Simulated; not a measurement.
Stretching the Si1–H4 bond in F2H2Si (SMILES F[SiH2]F) (multiplicity 1 held, fragments rigid). Energies count from the point at 1.470 Å.
Geometry at that point (charge 0, multiplicity 1):
```xyz
5

Si     0.2240    -0.1459     0.3605
F     -0.8952    -0.9509    -0.4350
F      0.4091     1.2675    -0.3474
H      1.4898    -0.8862     0.2617
H     -0.2505     0.0788     1.7333
```

Restricted levels (R-, RO-) in cc, def2 and unpolarised 6-31G sets keep to the state of the molecule at rest. Unrestricted levels (U-) break spin symmetry where that is lower. Active spaces are followed from a long bond inwards. Levels need not reach the same state.

Frozen-core correlation.

The values were computed with an electronic-structure code (Gaussian orbitals).

Q: One of these levels gives 133.94 kcal/mol for the energy at R = 4.703 Å. Which?
A. U-SCS-MP2/cc-pV(T+d)Z
B. R-CCSD/cc-pV(T+d)Z
C. R-r2SCAN/cc-pV(T+d)Z
D. CASSCF(2,2)/cc-pV(T+d)Z

A: C, R-r2SCAN/cc-pV(T+d)Z. The others give 101.20 (U-SCS-MP2/cc-pV(T+d)Z), 111.71 (R-CCSD/cc-pV(T+d)Z), 90.52 (CASSCF(2,2)/cc-pV(T+d)Z). With the bond this far stretched, R-CCSD ends too high, and R-r2SCAN more so: this is a failure of these methods on a closed-shell reference, not the bond's true energy.

Doubts at one or more of the structures used: a restricted determinant that unrestricted orbitals would lower (R-r2SCAN/cc-pV(T+d)Z, R-CCSD/cc-pV(T+d)Z); a spin-contaminated determinant (U-SCS-MP2/cc-pV(T+d)Z); other coupled-cluster roots lie near (R-CCSD/cc-pV(T+d)Z); T1 above 0.05 (R-CCSD/cc-pV(T+d)Z).

The program is a quantum-chemistry and plane-wave code.
